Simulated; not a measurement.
`C[Se][GaH][F]` + H₂O → `[OH][GaH][F]` + `C[SeH]` at 500 K and 1 bar (formal hydrolysis of a Ga–Se bond).

Gas-phase electronic energies from the program, PBE0-D4/def2-TZVP geometries. CCSD(T)/CBS is the MP2 limit (def2-TZVPP, def2-QZVPP) plus CCSD(T) − MP2 in def2-TZVPP, frozen cores. This one scheme is used for every species. For Ga, Se outer-core shells are correlated without core-valence functions, which leaves a few kJ/mol of doubt a bond. Scalar relativity is left out up to krypton. Each species was taken in one conformer, which may not be the lowest.

```csv
species,CCSD(T)/CBS energy (Eh),H − E (kJ/mol),S (J/(mol·K))
`C[Se][GaH][F]`,-4464.97288,166.2,414.0
H₂O,-76.37941,73.2,206.3
`[OH][GaH][F]`,-2100.17635,88.0,326.9
`C[SeH]`,-2441.15625,142.1,299.3
```

H − E and S are ideal-gas, rigid-rotor, harmonic terms from PBE0-D4/def2-TZVP, for one conformer and one mirror image of each species. 1 Eh = 2625.50 kJ/mol, R = 8.31446 J/(mol·K).

Task: By hand: ΔE, ΔH, ΔS and ΔG.

Result: ΔE = (-2100.17635) + (-2441.15625) − (-4464.97288) − (-76.37941) = 0.01969 Eh = 51.7 kJ/mol. Δ(H − E) = 88.0 + 142.1 − 166.2 − 73.2 = -9.3, so ΔH = 42.4 kJ/mol. ΔS = 326.9 + 299.3 − 414.0 − 206.3 = 5.9 J/(mol·K). ΔG = 42.4 − 500 × (5.9)/1000 = 39.4 kJ/mol.

Task: By hand: the equilibrium constant, and the temperature at which ΔG would vanish if ΔH and ΔS stayed fixed.

Result: log₁₀ K = −ΔG/(RT ln 10) = -4.1. ΔG = 0 at ΔH/ΔS = 7186 K, far beyond where these terms or the molecules hold.

The number of gas molecules stays the same, so ΔS is small and ΔH decides. A doubt of 5 kJ/mol in ΔE shifts log₁₀ K by 0.5 here. Other conformers and mirror images would add mixing entropy, several J/(mol·K) or more a flexible species. These are equilibria of isolated gas molecules and say nothing of rates. Largest T1 diagnostic: 0.015 (customary marks: 0.02 for closed shells, 0.045 for open ones).

Wall-clock times of runs on species here (3 to 8 atoms): CCSD(T)/def2-QZVPP single point, 1.4 s on 2 threads; PBE0-D4/def2-TZVPP single point (4 runs), 0.2 to 3.6 s each on 2 to 4 threads; MP2/def2-QZVPP single point (3 runs), 9.5 to 21 s each on 2 to 4 threads; PBE0-D4/def2-TZVP relaxation (4 runs), 0.8 s to 2 min each on 2 to 4 threads; CCSD(T)/def2-TZVPP single point (4 runs), 0.3 s to 2.9 min each on 2 to 4 threads; PBE0-D4/def2-TZVP vibrational analysis (4 runs), 0.8 s to 2.2 min each on 2 to 4 threads. The processor wasn't recorded. The program was a development build.
